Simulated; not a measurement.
The numbers below are computed, except where a source is named.
Fm29+, configuration [Xe] 4f14 5d3 (the NIST ground configuration). Level of theory: Dirac Kohn-Sham, BLYP, spin-unpolarised, spherical densities, finite nucleus; open shells fill j = l - 1/2 first; Fermi nuclear charge, rms radius 5.89 fm (estimated from 0.836 A^(1/3) + 0.57 fm) (a radial shooting solver on a logarithmic mesh with Libxc functionals).

Unscreened Slater integrals over Kohn-Sham orbitals (cm^-1). Large and small components are both included. Empty in this configuration: 5d5/2.

F0(5d3/2,5d3/2): 308680
F2(5d3/2,5d3/2): 163270
F0(5d3/2,5p3/2): 314580
F2(5d3/2,5p3/2): 167210
G1(5d3/2,5p3/2): 212130
G3(5d3/2,5p3/2): 135880
F0(5d3/2,5p1/2): 328940
G1(5d3/2,5p1/2): 204380
F0(5d3/2,5s1/2): 331280
G2(5d3/2,5s1/2): 157200
F0(5d3/2,5d5/2): 304760
F2(5d3/2,5d5/2): 161100
G2(5d3/2,5d5/2): 160330
G4(5d3/2,5d5/2): 111160
F0(5p3/2,5p3/2): 321080
F2(5p3/2,5p3/2): 172510
F0(5p3/2,5p1/2): 336590
G2(5p3/2,5p1/2): 166330
F0(5p3/2,5s1/2): 339150
G1(5p3/2,5s1/2): 213280
F0(5p3/2,5d5/2): 310380
F2(5p3/2,5d5/2): 164500
G1(5p3/2,5d5/2): 208350
G3(5p3/2,5d5/2): 133170
F0(5p1/2,5p1/2): 356300
F0(5p1/2,5s1/2): 359470
G1(5p1/2,5s1/2): 247690
F0(5p1/2,5d5/2): 323830
G3(5p1/2,5d5/2): 122950
F0(5s1/2,5s1/2): 362810
F0(5s1/2,5d5/2): 326040
G2(5s1/2,5d5/2): 147530
F0(5d5/2,5d5/2): 301060
F2(5d5/2,5d5/2): 159400
F4(5d5/2,5d5/2): 110480

The run behind this took 0.13 s of wall time on one thread (processor not recorded).
